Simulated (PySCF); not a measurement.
Isomers of C5H9BO3.

All values: PBE0/pcSseg-1 (PySCF) at PBE0-D3(BJ)/def2-SVP geometries, gas phase, one conformer each.

Problem. Rank by dipole moment, lowest first.
A. `[CH3:1][C:2](=[O:3])[C@@H:4]1[CH2:5][CH2:6][O:7][BH:8][O:9]1` with C1–C2–C4–C5 148°, C2–C4–C5–C6 -76°, C4–C5–C6–O7 -51°, C5–C6–O7–B8 27°, C6–O7–B8–O9 1°
B. `[CH3:1][CH2:2][O:3][C:4]1=[CH:5][O:6][BH2-:7][O+:8]=[CH:9]1` with C1–C2–O3–C4 178°, C2–O3–C4–C5 164°, C4–C5–O6–B7 -14°, C5–O6–B7–O8 43°, O6–B7–O8–C9 -45°, O3–C4–C9–O8 -178°
C. `[CH3:1][O:2][CH2:3][C:4]1=[O+:5][BH2-:6][O:7][CH:8]=[CH:9]1` with C1–O2–C3–C4 -176°, O2–C3–C4–O5 -172°, C4–O5–B6–O7 -40°, O5–B6–O7–C8 39°, B6–O7–C8–C9 -14°, C3–C4–C9–C8 -164°
D. `[CH3:1][O:2][CH2:3][B@@H-:4]1[O:5][CH:6]=[CH:7][CH:8]=[O+:9]1` with C1–O2–C3–B4 -178°, O2–C3–B4–O5 58°, C3–B4–O5–C6 -92°, B4–O5–C6–C7 -12°, C6–C7–C8–O9 5°, C3–B4–O9–C8 92°

Solution. A (0.89 D), D (3.35 D), C (5.17 D), B (5.46 D).

Problem. Rank by the highest IAO charge on any atom, highest value first.
A. `[CH3:1][O:2][CH2:3][B@@H-:4]1[O:5][CH:6]=[CH:7][CH:8]=[O+:9]1` with C1–O2–C3–B4 -178°, O2–C3–B4–O5 58°, C3–B4–O5–C6 -92°, B4–O5–C6–C7 -12°, C6–C7–C8–O9 5°, C3–B4–O9–C8 92°
B. `[CH3:1][CH2:2][O:3][C:4]1=[CH:5][O:6][BH2-:7][O+:8]=[CH:9]1` with C1–C2–O3–C4 178°, C2–O3–C4–C5 164°, C4–C5–O6–B7 -14°, C5–O6–B7–O8 43°, O6–B7–O8–C9 -45°, O3–C4–C9–O8 -178°
C. `[CH3:1][C:2](=[O:3])[C@@H:4]1[CH2:5][CH2:6][O:7][BH:8][O:9]1` with C1–C2–C4–C5 148°, C2–C4–C5–C6 -76°, C4–C5–C6–O7 -51°, C5–C6–O7–B8 27°, C6–O7–B8–O9 1°
D. `[CH3:1][O:2][CH2:3][C:4]1=[O+:5][BH2-:6][O:7][CH:8]=[CH:9]1` with C1–O2–C3–C4 -176°, O2–C3–C4–O5 -172°, C4–O5–B6–O7 -40°, O5–B6–O7–C8 39°, B6–O7–C8–C9 -14°, C3–C4–C9–C8 -164°

Solution. C (+0.381 e), D (+0.353 e), A (+0.224 e), B (+0.198 e).

Problem. Rank by the lowest Hirshfeld charge on any atom, highest value first.
A. `[CH3:1][O:2][CH2:3][C:4]1=[O+:5][BH2-:6][O:7][CH:8]=[CH:9]1` with C1–O2–C3–C4 -176°, O2–C3–C4–O5 -172°, C4–O5–B6–O7 -40°, O5–B6–O7–C8 39°, B6–O7–C8–C9 -14°, C3–C4–C9–C8 -164°
B. `[CH3:1][C:2](=[O:3])[C@@H:4]1[CH2:5][CH2:6][O:7][BH:8][O:9]1` with C1–C2–C4–C5 148°, C2–C4–C5–C6 -76°, C4–C5–C6–O7 -51°, C5–C6–O7–B8 27°, C6–O7–B8–O9 1°
C. `[CH3:1][O:2][CH2:3][B@@H-:4]1[O:5][CH:6]=[CH:7][CH:8]=[O+:9]1` with C1–O2–C3–B4 -178°, O2–C3–B4–O5 58°, C3–B4–O5–C6 -92°, B4–O5–C6–C7 -12°, C6–C7–C8–O9 5°, C3–B4–O9–C8 92°

Solution. A (-0.124 e), C (-0.153 e), B (-0.224 e).

All values together:

| SMILES | μ (D) | HOMO (eV) | LUMO (eV) | lowest IAO charge (e) | highest IAO charge (e) | lowest Hirshfeld charge (e) | highest Hirshfeld charge (e) |
| --- | --- | --- | --- | --- | --- | --- | --- |
| COCC1=[O+][BH2-]OC=C1 | 5.17 | -7.05 | -2.16 | -0.379 (O) | +0.353 (C) | -0.124 (O) | +0.158 (C) |
| COC[B@@H-]1OC=CC=[O+]1 | 3.35 | -6.85 | -2.23 | -0.399 (O) | +0.224 (C) | -0.153 (O) | +0.130 (C) |
| CC(=O)[C@@H]1CCOBO1 | 0.89 | -7.47 | -0.83 | -0.467 (C) | +0.381 (C) | -0.224 (O) | +0.205 (B) |
| CCOC1=CO[BH2-][O+]=C1 | 5.46 | -6.63 | -2.40 | -0.413 (C) | +0.198 (C) | -0.118 (O) | +0.118 (C) |

Conformers: `[CH3:1][O:2][CH2:3][C:4]1=[O+:5][BH2-:6][O:7][CH:8]=[CH:9]1` with C1–O2–C3–C4 -176°, O2–C3–C4–O5 -172°, C4–O5–B6–O7 -40°, O5–B6–O7–C8 39°, B6–O7–C8–C9 -14°, C3–C4–C9–C8 -164°; `[CH3:1][O:2][CH2:3][B@@H-:4]1[O:5][CH:6]=[CH:7][CH:8]=[O+:9]1` with C1–O2–C3–B4 -178°, O2–C3–B4–O5 58°, C3–B4–O5–C6 -92°, B4–O5–C6–C7 -12°, C6–C7–C8–O9 5°, C3–B4–O9–C8 92°; `[CH3:1][C:2](=[O:3])[C@@H:4]1[CH2:5][CH2:6][O:7][BH:8][O:9]1` with C1–C2–C4–C5 148°, C2–C4–C5–C6 -76°, C4–C5–C6–O7 -51°, C5–C6–O7–B8 27°, C6–O7–B8–O9 1°; `[CH3:1][CH2:2][O:3][C:4]1=[CH:5][O:6][BH2-:7][O+:8]=[CH:9]1` with C1–C2–O3–C4 178°, C2–O3–C4–C5 164°, C4–C5–O6–B7 -14°, C5–O6–B7–O8 43°, O6–B7–O8–C9 -45°, O3–C4–C9–O8 -178°.

Timing: 4 timed runs behind this (PBE0/pcSseg-1 NMR shielding; inputs of 18 atoms) needed 61 s to 1.9 min of wall time each, on one thread of Arm Neoverse N1 or Intel Xeon at 2.5 GHz. The hosts were shared with other jobs.
